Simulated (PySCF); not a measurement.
Match the calculated data to a structure.

All candidates are C6H11N3Si.

| technique | computed result |
| --- | --- |
| NMR, other nuclei | isotropic shieldings of nuclei other than C and H, by class: -141 (1 N), -132 (1 N), -4 (1 N), 352 (1 Si) ppm [GIAO PBE0/pcSseg-1] |
| Rotational structure | rotational constants A, B, C: 2.731, 0.603, 0.543 GHz [GFN2-xTB] |
| Dipole | 4.19 D [PBE0/pcSseg-1] |
| 1H NMR | chemical shifts (computed TMS as zero) by class: 7.97 (1 H), 7.37 (1 H), 6.02 (1 H), 5.64 (1 H), 5.54 (1 H), 0.62 (6 H) ppm [GIAO PBE0/pcSseg-1] |
| 13C NMR | chemical shifts (computed TMS as zero) by class: 153.0 (1 C), 137.2 (1 C), 129.9 (1 C), 119.4 (1 C), -1.1 (2 C) ppm [GIAO PBE0/pcSseg-1] |

The electronic properties come from PySCF, for the isolated species, density fitting. Levels stand in brackets. One conformer (not necessarily the lowest) at the GFN2-xTB geometry, without solvent, vibrations or thermal averaging. Each NMR value is the plain mean over a class of atoms that symmetry, rotation or inversion makes alike.

**Question.** Which candidate is it?
A. `Cc1nnn([SiH3])c1C1CC1`
B. `C[Si](C)(C)c1ccnnn1`
C. `C=Cc1cn([SiH](C)C)nn1`
D. `C[Si](C)(C)c1cncnn1`

**Answer.** C. It is `C=Cc1cn([SiH](C)C)nn1`. Numbering: `[CH2:1]=[CH:2][c:3]1[cH:4][n:5]([SiH:6]([CH3:7])[CH3:8])[n:9][n:10]1`. Its formula, C6H11N3Si, gives 4 degrees of unsaturation: 1 ring and 3 π bonds in the structure found (Kekulé form). 6 carbons fall into 5 classes; from least to most shielded: substituted aromatic carbon [C3] (153.0 ppm), alkene CH carbon [C2] (137.2 ppm), aromatic CH next to a ring nitrogen [C4] (129.9 ppm), terminal =CH2 carbon [C1] (119.4 ppm), Si-methyl carbon [C7/C8] (-1.1 ppm, 2 C, up to 4.0 ppm apart in this geometry). Hydrogen classes from least to most shielded: 1 H on an aromatic CH next to a ring nitrogen, C4 (7.97 ppm), 1 H on an alkene CH carbon, C2 (7.37 ppm), 1 H on a terminal =CH2 carbon, C1 (6.02 ppm), 1 H on a terminal =CH2 carbon, C1 (5.64 ppm), 1 H on an SiH silicon, Si6 (5.54 ppm), 6 H on 2 Si-methyl carbons, C7/C8 (0.62 ppm, a mean of values up to 1.4 ppm apart in this geometry). The other shieldings belong to: -141 ppm, pyridine-type nitrogen [N9]; -132 ppm, pyridine-type nitrogen [N10]; -4 ppm, pyrrole-type nitrogen [N5]; 352 ppm, SiH silicon [Si6]. The optimised geometry has point group C1 and is an asymmetric top.

The others, at the same levels:
- `Cc1nnn([SiH3])c1C1CC1` fails: its computed 13C shifts are 146.3 (1 C), 145.9 (1 C), 13.0 (1 C), 7.7 (2 C), 7.5 (1 C) ppm, 1H shifts are 5.29 (3 H), 2.56 (3 H), 1.97 (1 H), 0.97 (2 H), 0.69 (2 H) ppm and rotational constant A is 1.415 GHz (against 2.731 GHz).
- `C[Si](C)(C)c1ccnnn1` fails: it has 4 carbon classes against 5; its computed 13C shifts are 172.1 (1 C), 151.8 (1 C), 128.5 (1 C), -1.2 (3 C) ppm, 1H shifts are 9.13 (1 H), 7.37 (1 H), 0.46 (9 H) ppm and rotational constant A is 2.058 GHz (against 2.731 GHz).
- `C[Si](C)(C)c1cncnn1` fails: it has 4 carbon classes against 5; its computed 13C shifts are 175.7 (1 C), 161.7 (1 C), 156.9 (1 C), -1.5 (3 C) ppm, 1H shifts are 9.93 (1 H), 8.69 (1 H), 0.46 (9 H) ppm and rotational constant A is 2.052 GHz (against 2.731 GHz).

Each candidate is one conformer, not necessarily the lowest. Dipoles, sizes and rotational constants follow the conformer. The torsions of the flexible species, by atom-mapped SMILES:
- `[CH2:1]=[CH:2][c:3]1[cH:4][n:5]([SiH:6]([CH3:7])[CH3:8])[n:9][n:10]1`: C1–C2–C3–C4 -1°, C4–N5–Si6–C7 157°
- `[CH3:1][c:2]1[n:3][n:4][n:5]([SiH3:6])[c:7]1[CH:8]1[CH2:9][CH2:10]1`: N5–C7–C8–C9 71°
- `[CH3:1][Si:2]([CH3:3])([CH3:4])[c:5]1[cH:6][cH:7][n:8][n:9][n:10]1`: C1–Si2–C5–C6 180°
- `[CH3:1][Si:2]([CH3:3])([CH3:4])[c:5]1[cH:6][n:7][cH:8][n:9][n:10]1`: C1–Si2–C5–C6 98°

Cost: 4 timed runs behind this (PBE0/pcSseg-1 NMR shielding; inputs of 21 atoms) took 54 s to 2.2 min of wall time each, on one thread of Arm Neoverse V1 (where recorded). Some hosts were shared with other jobs.
